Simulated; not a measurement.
A set of 12 reactions (group exchange), with CCSD(T)/CBS values in kJ/mol:

```csv
reaction,ΔE
`N#CC=C=O` + `C#CC#N` → `N#CC#CC#N` + `C=C=O`,7.3
`[CH3][Al]([C]#N)[C]#N` + `C/C=C/C#N` → `[CH3][Al]([CH3])[C]#N` + `N#C/C=C/C#N`,53.8
`BC[CH2][ZnH]` + `O[SiH2]F` → `BC[SiH](O)F` + `[CH3][ZnH]`,-90.0
`FC#[C][GeH2][SiH3]` + `[SiH3][SiH2][SiH2][SiH3]` → `[SiH3][SiH2][SiH2][SiH2][GeH2][SiH3]` + `C#CF`,-12.9
`C[CH2][GeH2][CH3]` + `C#CF` → `[CH3][GeH2][C]#CF` + `CC`,-44.8
`CC(F)(F)CF` + `CC(F)F` → `CC(F)(F)CC(F)F` + `CF`,9.6
`[OH][Mg][SH]` + `CSC(C)C` → `C[S][Mg][OH]` + `CC(C)S`,26.1
`O=C[SiH2][SiH3]` + `C/C=C\[S][AlH2]` → `O=C[SiH2][SiH2][AlH2]` + `C/C=C/S`,102.6
`C[SiH2]S[SiH](Cl)Cl` + `[SH][SnH3]` → `C[SiH2][SnH2][SH]` + `S[SiH](Cl)Cl`,38.4
`N[SiH](F)F` + `CCCC(=O)O` → `N[Si](O)(F)F` + `CCCC=O`,-90.3
`[OH][Ge]([OH])([OH])[Cl]` + `COC(C)(O)F` → `[OH][Ge]([OH])([OH])[OH]` + `COC(C)(F)Cl`,55.2
`C=CCB(Cl)Cl` + `CCOC=O` → `CCOB(Cl)Cl` + `C=CCC=O`,-69.0
```

Computed with an electronic-structure code on PBE0-D4/def2-TZVP structures; ΔE is electronic, products minus reactants. CCSD(T)/CBS adds triple-zeta CCSD(T) − MP2 to the extrapolated MP2 energy (def2 sets, frozen cores). This one scheme is used for every species. Double bonds are as drawn, so ΔE can hold a change between cis and trans. Functionals use def2-TZVPP. B3LYP here is the variant with VWN-RPA as its local correlation; programs differ in this. Elements past krypton have def2 core potentials. For Ge, Mg, Sn outer-core shells are correlated without core-valence functions, which leaves a few kJ/mol of doubt a bond. Scalar relativity is left out up to krypton. One conformer a species, not always the lowest.

(1) Give the mean, mean absolute and largest difference (level minus CCSD(T)/CBS, kJ/mol) for: r2SCAN-D4, PBE0-D4, B3LYP-D4, B2PLYP, r2SCAN, B3LYP, HF/def2-TZVPP, MP2/def2-TZVPP, SCS-MP2/def2-TZVPP, CCSD/def2-TZVPP, CCSD(T)/def2-TZVPP, MP2/def2-QZVPP, MP2/CBS(def2), CCSD/CBS(def2). (Estimate.)

The largest T1 diagnostic in the set is 0.017, for `N#CC=C=O` (customary mark 0.02).

CCSD(T)/CBS is a level of theory with its own doubt, and the functionals carry their triple-zeta basis error, so these figures describe this set and don't rank the functionals.

Answers

(1) The program gave:
```
             level  mean  mean absolute  largest
         r2SCAN-D4  -0.4            6.3    -15.9
           PBE0-D4  -0.2            6.1     13.9
          B3LYP-D4  -1.3            4.6    -10.9
            B2PLYP  -0.2            5.0     14.6
            r2SCAN  -0.3            6.6    -16.0
             B3LYP  -1.6            8.1     17.8
     HF/def2-TZVPP   4.6           11.8     34.5
    MP2/def2-TZVPP   1.5            4.3     11.7
SCS-MP2/def2-TZVPP   1.6            3.8     16.6
   CCSD/def2-TZVPP   1.1            3.4     10.4
CCSD(T)/def2-TZVPP   0.9            2.2      7.0
    MP2/def2-QZVPP   0.9            3.8     13.5
     MP2/CBS(def2)   0.6            3.5     14.8
    CCSD/CBS(def2)   0.2            2.3      4.8
```

Wall-clock times of runs on species here (4 to 20 atoms): PBE0-D4/def2-TZVPP single point (47 runs), 0.55 to 39 s each on 2 to 4 threads, plus one NVIDIA H100 GPU for 5 of the runs; B3LYP-D4/def2-TZVPP single point (47 runs), 0.8 to 35 s each on 2 to 4 threads, plus one NVIDIA H100 GPU for 5 of the runs; MP2/def2-QZVPP single point (39 runs), 2.8 to 79 s each on 2 to 4 threads, plus one NVIDIA H100 GPU for 7 of the runs; CCSD(T)/def2-QZVPP single point (6 runs), 6 s to 4.8 min each on 2 threads, plus one NVIDIA H100 GPU for 3 of the runs; CCSD(T)/def2-TZVPP single point (45 runs), 1.5 s to 17 min each on 2 to 4 threads, plus one NVIDIA H100 GPU for 8 of the runs; PBE0-D4/def2-TZVP vibrational analysis (34 runs), 7.5 s to 9.3 min each on 2 to 4 threads, plus one NVIDIA H100 GPU for one of the runs. They ran on various AMD EPYC, Arm Neoverse and Intel Xeon processors (where recorded). Some hosts and some GPUs were shared with other jobs. The program was a development build.
